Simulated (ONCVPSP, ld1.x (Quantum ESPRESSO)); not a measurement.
# Pseudopotentials across the periodic table

Generated with ld1.x 7.5 (TM, RRKJ, ultrasoft, PAW), atompaw 4.2 or ONCVPSP 4.0.1. The cutoff is in Ry: for ld1.x and atompaw files where the sum of valence levels is converged to 10 mRy in a Bessel basis, for ONCV files where the hardest occupied wave has 1 mHa per electron of residual kinetic energy. The error is the largest all-electron minus pseudo excitation energy over each file’s own test configurations (ionisations up to +4, promotions, holes and added fractions of an electron), all of which were solved. The labels leave out finer settings (local radius, basis sizes, second energies), which also bear on the numbers. Spin-polarised tests are not counted. The rows are a selection from randomly drawn settings: files with unsolved tests, undetermined cutoffs or missed reference levels are left out.

A true bound ghost makes a file unfit for plane-wave use even where its test errors are small: the radial tests pick states by their node count and pass the ghost by.

```tsv
element	potential	cutoff (Ry)	largest error (meV)	bound ghosts
He	ONCV, PBE, scalar-relativistic, rc 0.55/0.50 (sp), local smoothed, core correction no, reference 1s2, qcut 9.4/17.7, projectors 1/2	287	+8.5	none
Li	ONCV, PBEsol, non-relativistic, rc 1.20/1.15/1.30 (spd), local smoothed, core correction no, reference 1s2 2s1, qcut 10.1/8.3/7.4, projectors 2/2/1	69	+1080	none
F	ONCV, LDA (Perdew-Zunger), scalar-relativistic, rc 0.85/0.95/0.70 (spd), local smoothed, core correction yes, reference 2s2 2p5, qcut 9.1/15.2/15.8, projectors 3/2/2	146	+85	d
Nd	ONCV, LDA (Perdew-Wang 92), fully relativistic, rc 2.40/1.85/3.75/3.60 (spdf), local smoothed, core correction no, reference 5s2 5p6 5d1 6s2, qcut 6.5/4.6/3.9/3.5, projectors 2/2/2/2	37	+21	none
Os	ONCV, PBE, fully relativistic, rc 1.75/1.80/1.70 (spd), local smoothed, core correction yes, reference 5s2 5p6 5d6 6s0.5, qcut 7.5/9.1/6.3, projectors 2/2/1	42	-22	none
Po	TM semilocal, LDA (PZ), scalar-relativistic, rc 1.85/2.00 (sp), local s, core correction yes, reference 6s2 6p2	30	-182	none
Am	ONCV, PBEsol, scalar-relativistic, rc 2.30/1.70/2.50/1.00 (spdf), local f, core correction yes, reference 5f7 6s2 6p6 7s1, qcut 5.1/5.7/3.8/10.5, projectors 2/1/3/0	328	-11	s, p
```

Q: Fill in the row for Fr: ONCV, PBE, scalar-relativistic, rc 2.05/3.70/3.60 (spd), local smoothed, core correction yes, reference 6s2 6p6, qcut 3.9/2.9/2.4, projectors 3/2/1.

A: cutoff 15 Ry, largest error -21 meV, bound ghosts: none.

Q: Fill in the row for Zn: ONCV, PBE, scalar-relativistic, rc 1.10/0.95/0.90 (spd), local smoothed, core correction yes, reference 3s2 3p6 3d10 4s2, qcut 10.9/17.5/14.6, projectors 2/3/3.

A: cutoff 188 Ry, largest error -13 meV, bound ghosts: none.

Q: Fill in the row for Co: TM, LDA (PZ), scalar-relativistic, rc 2.15/1.80/0.90 (spd), local smoothed, core correction no, reference 3d7 4s0.5 4p0.

A: cutoff 230 Ry, largest error -29 meV, bound ghosts: s.

Run times: 10 timed runs behind this needed 2.5 to 12 s of wall time each (median 4.7 s), on one thread (processor not recorded).
